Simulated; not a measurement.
Reactions of `[OH][GeH]([F])[SiH2]Cl`.

Calculated with an electronic-structure code (gas phase, PBE0-D4/def2-TZVP geometries, no zero-point term in ΔE). CCSD(T)/CBS is the MP2 limit (def2-TZVPP, def2-QZVPP) plus CCSD(T) − MP2 in def2-TZVPP, frozen cores. This one scheme is used for every species, atoms too. Open shells (•) are unrestricted, without spin–orbit coupling. Spin–orbit coupling would lower the free atoms: a little for Cl, F, O, Si; clearly for Ge. For Ge outer-core shells are correlated without core-valence functions, so the limit isn't a true one: a few kJ/mol of doubt a bond, and 10 to 20 or more in all where bonds break to atoms. Scalar relativity is left out up to krypton. Each species was taken in one conformer, which may not be the lowest.

(1) Order these by ΔE at CCSD(T)/CBS, lowest first. (Best estimate.)
A. `[OH][GeH]([F])[SiH2]Cl` → Cl• + F• + Ge• + 4 H• + O• + Si•
B. `[OH][GeH]([F])[SiH2]Cl` → `[OH][GeH]` + `F[SiH2]Cl`
C. `[OH][GeH]([F])[SiH2]Cl` → `F[SiH2][O][GeH2][Cl]`
D. `[OH][GeH]([F])[SiH2]Cl` + `[SiH3][NH][GeH3]` → `[OH][GeH]([F])[SiH3]` + `Cl[SiH2][NH][GeH3]`
E. `[OH][GeH]([F])[SiH2]Cl` + H–F → `[OH][GeH]([F])[F]` + `[SiH3]Cl`
F. `[OH][GeH]([F])[SiH2]Cl` → `[F][GeH]([Cl])[O][SiH3]`
G. `[OH][GeH]([F])[SiH2]Cl` + `FCC[SiH3]` → `FCC[SiH2]Cl` + `[OH][GeH]([F])[SiH3]`
H. `[OH][GeH]([F])[SiH2]Cl` + H₂O → `[OH][GeH]([OH])[F]` + `[SiH3]Cl`

Largest T1 diagnostic: 0.016, for `[OH][GeH]`.

Answers

(1) C (-1.72 eV), F (-0.81 eV), E (-0.67 eV), H (-0.42 eV), D (-0.30 eV), G (-0.16 eV), B (+0.42 eV), A (+30.15 eV).

Wall times of runs on species here (2 to 11 atoms): CCSD(T)/def2-QZVPP single point (5 runs), 0.75 to 24 s each on 2 threads, plus one NVIDIA H100 GPU for 2 of the runs; CCSD(T)/def2-TZVPP single point (15 runs), 0.25 s to 9.1 min each on 2 to 4 threads, plus one NVIDIA H100 GPU for one of the runs. They ran on various AMD EPYC, Arm Neoverse and Intel Xeon processors (where recorded). Some hosts and some GPUs were shared, so the times are rough. The program was a development build.
